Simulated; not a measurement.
The numbers are results of frozen-core CCSD(T)/cc-pVTZ // CAM-B3LYP-D3(BJ)/def2-TZVP, not measurements. The geometry is that of the parent before the electron was removed. Warnings of the run: other_roots. The search finds several Hartree–Fock solutions for this cation. The coupled-cluster energy is built on a higher, spin-contaminated one (S² 0.877, T1 diagnostic 0.029), not on the lowest, whose S² the log prints, so it may not be that of the cation's ground state.

Input:
```yaml
crystal:
  periodic: [false, false, false]
  atoms:
    - { symbol: O, position_ang: [-1.469697, -0.319702, -0.012547] }
    - { symbol: Al, position_ang: [-0.042681, 0.579609, -0.010665] }
    - { symbol: O, position_ang: [1.500741, -0.100192, 0.019618] }
    - { symbol: H, position_ang: [-1.578925, -1.268342, 0.00301] }
    - { symbol: H, position_ang: [-0.157053, 2.131192, -0.038554] }
    - { symbol: H, position_ang: [1.747615, -1.022565, 0.039136] }
basis:
  gaussian: { orbitals: cc-pVTZ }
correlation:
  method: ccsd_t
total_charge: 1
magnetization:
  spin_polarized: true
  initial_magnetization: 1
```

Output:

```
WARN dft: RAYON_NUM_THREADS=2 ignored (pool sized by the plan → 2); use --threads N
Functional definition: HF
812 factors; integrals over basis functions are off by at most 1.9e-3 eV
mean field evaluation 1: about -10685.8358 eV, gradient 5.9e1 eV
mean field evaluation 2: about -10685.8450 eV, gradient 5.9e1 eV
mean field evaluation 4: about -10697.4018 eV, gradient 1.2e1 eV
mean field evaluation 8: about -10698.3451 eV, gradient 2.5e-1 eV
mean field evaluation 16: about -10697.3833 eV, gradient 1.2e1 eV
mean field evaluation 32: about -10699.1857 eV, gradient 2.5e-1 eV
mean field evaluation 64: about -10699.1491 eV, gradient 2.9e-1 eV
mean field evaluation 96: about -10699.1858 eV, gradient 2.7e-1 eV
mean field evaluation 128: about -10699.0118 eV, gradient 1.4e0 eV
mean field evaluation 160: about -10699.1859 eV, gradient 2.5e-3 eV
mean field evaluation 192: about -10698.8384 eV, gradient 4.5e-4 eV
mean field evaluation 224: about -10698.3723 eV, gradient 5.7e-3 eV
mean field evaluation 256: about -10693.0005 eV, gradient 2.2e0 eV
mean field evaluation 288: about -10696.5170 eV, gradient 3.5e0 eV
mean field evaluation 320: about -10696.4111 eV, gradient 2.9e-1 eV
mean field evaluation 352: about -10691.2924 eV, gradient 3.3e-1 eV
mean field evaluation 384: about -10691.0601 eV, gradient 6.4e-1 eV
mean field evaluation 416: about -10690.3634 eV, gradient 3.5e0 eV
mean field evaluation 448: about -10692.8196 eV, gradient 2.1e0 eV
mean field evaluation 480: about -10688.2875 eV, gradient 5.3e-1 eV
mean field evaluation 512: about -10689.6274 eV, gradient 4.6e0 eV
mean field evaluation 544: about -10689.0794 eV, gradient 2.4e1 eV
mean field evaluation 576: about -10687.0186 eV, gradient 1.7e-2 eV
mean field evaluation 608: about -10691.5343 eV, gradient 3.0e-1 eV
mean field evaluation 640: about -10691.1017 eV, gradient 1.6e-1 eV
mean field evaluation 672: about -10698.3448 eV, gradient 6.2e-6 eV
mean field -10699.18605860 eV, -393.1878354849 hartree, gradient 3.4e-6 eV, S^2 0.755996; 17 other end points of the search recorded, 0 dependent functions left out
determinant -10699.18605860 eV, -393.1878354849 hartree, with singles and doubles -10713.57887739 eV, -393.7167618196 hartree
determinant -10699.18593394 eV, -393.1878309037 hartree, with singles and doubles -10713.57876466 eV, -393.7167576769 hartree
determinant -10698.83849824 eV, -393.1750628772 hartree, with singles and doubles -10713.40684478 eV, -393.7104397377 hartree
determinant -10698.83835718 eV, -393.1750576934 hartree, with singles and doubles -10713.40675469 eV, -393.7104364270 hartree
determinant -10698.47536912 eV, -393.1617181282 hartree, with singles and doubles -10713.58039569 eV, -393.7168176162 hartree
determinant -10698.37234045 eV, -393.1579318943 hartree, with singles and doubles -10713.51485036 eV, -393.7144088696 hartree
determinant -10698.34479601 eV, -393.1569196549 hartree, with singles and doubles -10713.19706251 eV, -393.7027303813 hartree
determinant -10697.41062126 eV, -393.1225893658 hartree, with singles and doubles -10712.87435669 eV, -393.6908711613 hartree
determinant -10699.18605860 eV, -393.1878354849 hartree, with singles and doubles -10713.48725170 eV, -393.7133946376 hartree
determinant -10699.18593394 eV, -393.1878309037 hartree, with singles and doubles -10713.48713948 eV, -393.7133905134 hartree
determinant -10698.83849824 eV, -393.1750628772 hartree, with singles and doubles -10713.31204731 eV, -393.7069559948 hartree
determinant -10698.83835718 eV, -393.1750576934 hartree, with singles and doubles -10713.31195516 eV, -393.7069526085 hartree
determinant -10698.47536912 eV, -393.1617181282 hartree, with singles and doubles -10713.49606691 eV, -393.7137185904 hartree
determinant -10699.18605860 eV, -393.1878354849 hartree, with singles and doubles -10713.53205496 eV, -393.7150411268 hartree
determinant -10699.18593394 eV, -393.1878309037 hartree, with singles and doubles -10713.53196151 eV, -393.7150376929 hartree
determinant -10698.83849824 eV, -393.1750628772 hartree, with singles and doubles -10713.43039990 eV, -393.7113053723 hartree
determinant -10698.83835718 eV, -393.1750576934 hartree, with singles and doubles -10713.43035600 eV, -393.7113037589 hartree
determinant -10698.47536912 eV, -393.1617181282 hartree, with singles and doubles -10713.49712486 eV, -393.7137574694 hartree
determinant -10698.37234045 eV, -393.1579318943 hartree, with singles and doubles -10713.51602607 eV, -393.7144520761 hartree
determinant -10698.34479601 eV, -393.1569196549 hartree, with singles and doubles -10713.19922722 eV, -393.7028099329 hartree
7 core orbitals not correlated
reference -10698.47537316 eV, -393.1617182766 hartree; 9, 8 occupied and 120, 121 virtual orbitals, 812 factors
second order -14.27838812 eV of doubles, -0.00000000 eV of singles
cycle   1  -14.19465746 eV  change    -1.4e0 eV  update   8.7e-2
cycle   2  -14.90991897 eV  change   -7.2e-1 eV  update   4.4e-2
cycle   3  -15.01871395 eV  change   -1.1e-1 eV  update   2.1e-2
cycle   4  -15.01372149 eV  change    5.0e-3 eV  update   9.0e-3
cycle   5  -15.02070296 eV  change   -7.0e-3 eV  update   3.1e-3
cycle   6  -15.02070595 eV  change   -3.0e-6 eV  update   1.1e-3
cycle   7  -15.02144049 eV  change   -7.3e-4 eV  update   5.4e-4
cycle   8  -15.02172798 eV  change   -2.9e-4 eV  update   2.3e-4
cycle   9  -15.02172749 eV  change    4.9e-7 eV  update   1.1e-4
cycle  10  -15.02176987 eV  change   -4.2e-5 eV  update   5.6e-5
cycle  11  -15.02176062 eV  change    9.2e-6 eV  update   3.2e-5
cycle  12  -15.02176140 eV  change   -7.8e-7 eV  update   1.8e-5
cycle  13  -15.02175076 eV  change    1.1e-5 eV  update   1.5e-5
cycle  14  -15.02175648 eV  change   -5.7e-6 eV  update   1.4e-5
cycle  15  -15.02176166 eV  change   -5.2e-6 eV  update   1.3e-5
cycle  16  -15.02176557 eV  change   -3.9e-6 eV  update   1.3e-5
cycle  17  -15.02176295 eV  change    2.6e-6 eV  update   1.2e-5
cycle  18  -15.02176670 eV  change   -3.8e-6 eV  update   1.2e-5
perturbative correction -0.55102158 eV, -0.0202496695 hartree
WARN: these amplitudes may be one of several solutions (largest doubles amplitude 0.06, level shift 5.92 eV)
Total energy: -10714.04816144 eV, -393.7340076902 hartree
```

Cost: 791 CPU seconds on a shared host, a rough figure.
